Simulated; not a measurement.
Molecule: sum formula H4SiO3, net charge 0, singlet state. 
Structure (B3LYP-D3(BJ)/def2-TZVP minimum search):
SMILES: O[SiH](O)O
```xyz
8

Si    -0.0587    -0.0072     0.3320
O     -0.8045     1.2476    -0.4287
O     -0.6054    -1.3510    -0.4279
O      1.5735     0.0304     0.2488
H     -0.3525     0.0077     1.7720
H     -0.6704     2.1355    -0.0886
H     -1.4537    -1.2902    -0.8746
H      1.9903    -0.1684    -0.5943
```

CCSD(T) with the program in growing basis sets, 26 correlated electrons. Cores are frozen in the correlated levels unless marked. UHF or UKS for open shells. No spin-orbit coupling. No relativistic terms. Costs are ratios of core time to the smallest set, on shared machines of one kind, and rough; they hold the program's checks for lower states.

```json
[
 {"basis": "aug-cc-pV(D+d)Z", "functions": "137", "cost over smallest": "1×", "E(corr) (Eh)": "-0.7496", "electronic atomisation energy (kcal/mol)": "694.7"},
 {"basis": "aug-cc-pV(T+d)Z", "functions": "285", "cost over smallest": "10×", "E(corr) (Eh)": "-0.9097", "electronic atomisation energy (kcal/mol)": "738.4"}
]
```

Formally CCSD grows as o²v⁴ and (T) as o³v⁴; with o = 13 and v going from 116 to 264 both grow 27-fold in the last step, while integrals and the mean field grow more slowly. That step adds 160.2 mEh of correlation energy and 43.6 kcal/mol to the atomisation energy.
